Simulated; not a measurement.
Consider the formal exchange of groups at the Se–Si bond: `SC[SiH2][SeH]` + `[CH3][AlH][OH]` → `[OH][AlH][CH2][SeH]` + `[SiH3]CS`.

Gas-phase electronic energies from the program, PBE0-D4/def2-TZVP geometries. CBS: MP2 limit from def2 TZ/QZ plus the TZ coupled-cluster correction, frozen cores. DFT in def2-TZVPP. For Se outer-core shells are correlated without core-valence functions, which leaves a few kJ/mol of doubt a bond. Scalar relativity is left out up to krypton. Each species was taken in one conformer, which may not be the lowest. Close contacts that the SMILES don't draw, and that count in the energies: Se···Al 2.72 Å in `[OH][AlH][CH2][SeH]`.

| level | ΔE (eV) |
| --- | --- |
| r2SCANh-D4 | 1.01 |
| r2SCAN | 1.00 |
| BHLYP | 1.05 |
| HF/CBS(def2) | 1.07 |

Task: What does CCSD(T)/CBS give? (Estimate.)

Result: the program gave: +1.02 eV. The listed levels differ from it by -0.01, -0.02, 0.03, 0.05 eV.

Largest T1 diagnostic among the species: 0.011.

Leaving LDA and LC-ωPBE aside and taking each functional with its dispersion term where it has one, the values, not all of them listed here, spread over 0.09 eV, from revPBE-D4 to BHLYP-D4. From PBE to PBE0 (25 % exact exchange), in def2-TZVPP and without D4, ΔE moves by +0.04 eV. In def2-TZVPP, CCSD(T) changes the Hartree–Fock value by −0.11 eV (the triples alone add −0.02 eV) and MP2 changes it by −0.06 eV.

CCSD(T)/CBS has its own doubt, a few kJ/mol and more with outer-core shells, so smaller differences from it don't rank the levels.

Wall-clock times of runs on species here (8 to 10 atoms): revPBE-D4/def2-TZVPP single point (4 runs), 2 to 2.6 s each; PBE0-D4/def2-TZVPP single point (4 runs), 2.5 to 4.3 s each; r2SCANh-D4/def2-TZVPP single point (4 runs), 5.5 to 7 s each; PBE0-D4/def2-TZVP vibrational analysis (4 runs), 98 s to 3.1 min each. They ran on 2 to 4 threads of Arm Neoverse V1 (where recorded). Some hosts were shared with other jobs. The program was a development build.
